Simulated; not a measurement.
Wavefunction ladder for `CC(C)[NH][Ti]([Cl])([Cl])[Cl]`

```xyz
16

C    -0.725   -0.657    1.208
C    -0.868    0.238   -0.008
C    -1.394   -0.529   -1.213
N     0.402    0.873   -0.338
Ti    2.147    0.649    0.168
Cl    2.360    1.107    2.306
Cl    2.710   -1.446   -0.189
Cl    3.309    2.021   -1.078
H    -1.692   -1.093    1.464
H    -0.029   -1.477    1.009
H    -0.364   -0.097    2.073
H    -1.578    1.040    0.237
H    -0.705   -1.335   -1.476
H    -2.370   -0.965   -0.988
H    -1.508    0.124   -2.082
H     0.305    1.549   -1.093
```

Charge 0, multiplicity 1. Correlated methods include outer-core shells of Ti, which these sets cover unevenly. Scalar relativity is left out up to krypton. Geometry: relaxed with PBE0-D4/def2-TZVP. It is one conformer, not always the lowest. Frozen core, restricted reference, the Gaussian-basis code of the program.

| basis | HF (Eh) | MP2 corr. |
| --- | --- | --- |
| def2-SVP | -2399.16215 | -1.33227 |
| def2-TZVPP | -2399.95168 | -1.75577 |
| def2-QZVPP | -2400.01309 | -1.89717 |

(1) Estimate the CCSD correlation energy and the (T) correction in each basis where they were run (hartree).

Answers

(1) 
| basis | CCSD corr. | (T) |
| --- | --- | --- |
| def2-SVP | -1.38992 | -0.06169 |
| def2-TZVPP | -1.81479 | -0.09768 |

Wall-clock times of runs on this molecule (16 atoms): PBE0-D4/def2-SVP single point, 7 s on 5 threads; PBE0-D4/def2-TZVP vibrational analysis, 4.6 min on one NVIDIA H100 GPU, with 5 threads. The processor was AMD EPYC 7R13. The hosts and some GPUs were shared, and the program was a development build.
